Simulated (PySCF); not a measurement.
A side-by-side comparison of computed properties.

First species: 2-thiophenecarboxaldehyde, C5H4OS.
Numbering: `[O:1]=[CH:2][c:3]1[cH:4][cH:5][cH:6][s:7]1` (hydrogens: H8 on C2; H9 on C4; H10 on C5; H11 on C6)

Cartesian coordinates in Å at the GFN2-xTB level; atoms count from 1:
```xyz
11
C5H4OS angstrom
O      1.617   -2.382   -0.616
C      0.466   -2.033   -0.516
C      0.035   -0.695   -0.177
C      0.817    0.405    0.090
C      0.065    1.550    0.385
C     -1.279    1.316    0.340
S     -1.653   -0.302   -0.062
H     -0.371   -2.740   -0.682
H      1.891    0.365    0.069
H      0.494    2.508    0.620
H     -2.076    2.010    0.522
```

Second species: C7H4N2S.
Atom-mapped SMILES: `[N:1]#[C:2][c:3]1[cH:4][s:5][c:6]2[cH:7][cH:8][nH:9][c:10]12` (hydrogens: H11 on C4; H12 on C7; H13 on C8; H14 on N9)

Levels: wB97X-D/def2-SVPD for dipole moment, HOMO energy, LUMO energy, HOMO–LUMO gap, static isotropic polarisability and electronic spatial extent ⟨r²⟩ about the centre of nuclear charge; TDDFT wB97X-D/def2-SVPD for lowest singlet excitation; TDA wB97X-D/def2-SVPD for lowest triplet excitation (Tamm–Dancoff); GFN2-xTB for rotational constant A and rotational constant C. Geometries: GFN2-xTB. All species are isolated and taken at one optimised geometry, non-relativistic unless stated. Electronic properties by PySCF.

Dipoles, sizes and rotational constants follow the conformer. The torsions of the flexible species, by atom-mapped SMILES:
- `[O:1]=[CH:2][c:3]1[cH:4][cH:5][cH:6][s:7]1`: O1–C2–C3–C4 0°

Q: Which of the two has the higher HOMO energy, and by how much?

A: The second: -8.21 eV against -9.26 eV, a difference of 1.05 eV.

Q: Which of the two has the higher ⟨r²⟩, and by how much?

A: The second: 1484 bohr² against 839 bohr², a difference of 645 bohr².

Q: Which has the higher rotational constant A?

A: The first: 5.048 GHz against 1.808 GHz, a difference of 3.240 GHz.

Q: Which has the higher dipole moment?

A: The first: 3.65 D against 3.47 D, a difference of 0.18 D.

Q: Which has the higher static isotropic polarisability?

A: The second: 108.5 au against 78.9 au, a difference of 29.6 au.

Q: Which has the higher LUMO energy?

A: The second: 0.22 eV against -0.44 eV, a difference of 0.66 eV.

Q: Which has the higher rotational constant C?

A: The first: 1.329 GHz against 0.712 GHz, a difference of 0.617 GHz.

Q: Which of the two has the higher HOMO–LUMO gap, and by how much?

A: The first: 8.82 eV against 8.43 eV, a difference of 0.39 eV.

On the first: S1 lies 4.94 eV below the HOMO–LUMO gap; its leading configuration is HOMO−1→LUMO, weight 0.89. The vertical singlet–triplet gap S1 − T1 is 0.69 eV (TDDFT singlet less Tamm–Dancoff triplet; S1: HOMO−1→LUMO, weight 0.89; T1: HOMO→LUMO, weight 0.93).

On the second: The polarisability is 16.07 Å³ as a volume (1 au = 0.148185 Å³), or 1.43 au for each of the 76 electrons. In atomic units the dipole is 1.36 e·bohr (1 au = 2.5417 D).

Cost: of two timed runs behind this (TDDFT wB97X-D/def2-SVPD; inputs of 11 to 14 atoms), the shorter took 27 s of wall time and the longer 99 s, on one thread of Intel Xeon at 2.7 GHz (where recorded). Some hosts were shared, so the times are rough.
